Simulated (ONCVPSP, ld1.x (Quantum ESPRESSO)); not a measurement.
**Hardness and transferability of assorted potentials**

Generated with ld1.x 7.5 (TM, RRKJ, ultrasoft, PAW), atompaw 4.2 or ONCVPSP 4.0.1. The cutoff is in Ry: for ld1.x and atompaw files where the sum of valence levels is converged to 10 mRy in a Bessel basis, for ONCV files where the hardest occupied wave has 1 mHa per electron of residual kinetic energy. The error is the largest all-electron minus pseudo excitation energy over each file’s own four to seven test configurations (ionisations up to +4, promotions, holes and added fractions of an electron), all of which were solved. The labels leave out finer settings (local radius, basis sizes, second energies), which also bear on the numbers. Spin-polarised tests are not counted. The rows are a selection from randomly drawn settings: files with unsolved tests, undetermined cutoffs or missed reference levels are left out.

A true bound ghost makes a file unfit for plane-wave use even where its test errors are small: the radial tests pick states by their node count and pass the ghost by.

| element | potential | cutoff (Ry) | largest error (meV) | bound ghosts |
| --- | --- | --- | --- | --- |
| He | TM, PBE, non-relativistic, rc 0.45/0.45 (sp), local smoothed, core correction no, reference 1s1.5 | 180 | +0.6 | none |
| Fe | PAW, PBE, scalar-relativistic, rc 1.95/1.25/1.60 (spd), local smoothed, core correction yes, reference 3p6 3d6 4s0 4p0 | 55 | -40 | none |
| Ga | ultrasoft, PBEsol, scalar-relativistic, rc 1.55/1.95 (sp), local smoothed, core correction yes, reference 4s1.75 4p1.25 | 18 | -174 | s |
| Ag | TM semilocal, PBE, scalar-relativistic, rc 2.75/3.20/1.40 (spd), local s, core correction yes, reference 4d10 5s1 5p0 | 70 | -910 | none |
| Sn | TM, PBE, scalar-relativistic, rc 1.70/1.80/1.60 (spd), local smoothed, core correction no, reference 5s2 5p2 | 30 | +539 | none |

(1) Fill in the row for Cd: TM, LDA (PZ), scalar-relativistic, rc 1.70/1.50/1.00 (spd), local smoothed, core correction no, reference 4p6 4d10 5s2 5p0.

(2) Fill in the row for B: ONCV, LDA (Perdew-Zunger), scalar-relativistic, rc 1.20/3.85/4.05 (spd), local smoothed, core correction no, reference 2s1.75 2p1.25, qcut 6.6/3.4/2.3, projectors 1/2/2.

(3) Fill in the row for Lr: TM, PBEsol, scalar-relativistic, rc 1.55/1.85/2.00/0.95 (spdf), local s, core correction yes, reference 5f14 6s2 6p6 6d0 7s0 7p0.

Results:

(1) cutoff 110 Ry, largest error +278 meV, bound ghosts: none.

(2) cutoff 26 Ry, largest error +958 meV, bound ghosts: none.

(3) cutoff 260 Ry, largest error +1867 meV, bound ghosts: none.

Cost: 8 timed runs behind this needed 0.46 to 4.5 s of wall time each (median 2.1 s), on one thread (processor not recorded). Of these: ONCVPSP, 2.1 s.
